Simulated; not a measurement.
Results of a calculation; reference values are marked as such.
Charge is removed step by step from the 7s1/2 level of neutral meitnerium, starting from [Rn] 5f14 6d7 7s2. Level of theory: Dirac Kohn-Sham, PBE, spin-unpolarised, spherical densities, point nucleus; open shells are shared between the two j in proportion to 2j + 1 (a radial shooting solver on a logarithmic mesh with Libxc functionals).

| removed (e) | E - E(0) (eV) | eigenvalue (eV) | E minus straight line (eV) |
|---|---|---|---|
| 0 | 0.000 | -8.234 | 0.000 |
| 0.125 | 1.086 | -9.141 | -0.411 |
| 0.25 | 2.286 | -10.063 | -0.707 |
| 0.375 | 3.602 | -10.997 | -0.888 |
| 0.5 | 5.036 | -11.943 | -0.951 |
| 0.625 | 6.588 | -12.900 | -0.895 |
| 0.75 | 8.261 | -13.869 | -0.719 |
| 0.875 | 10.056 | -14.848 | -0.421 |
| 1 | 11.973 | -15.837 | 0.000 |

Removing the whole electron costs 11.973 eV by Delta-SCF, against 8.234 eV from minus the eigenvalue at the starting occupation. Slater's transition state (half an electron removed) gives 11.943 eV. Integrating minus the eigenvalue over the occupation (Janak's theorem) gives 11.973 eV. The mean slope of the eigenvalue, de/dn, is 7.60 eV per electron.

Run times: 9 timed runs behind this took 0.23 to 0.28 s of wall time each (median 0.25 s), on one thread (processor not recorded).
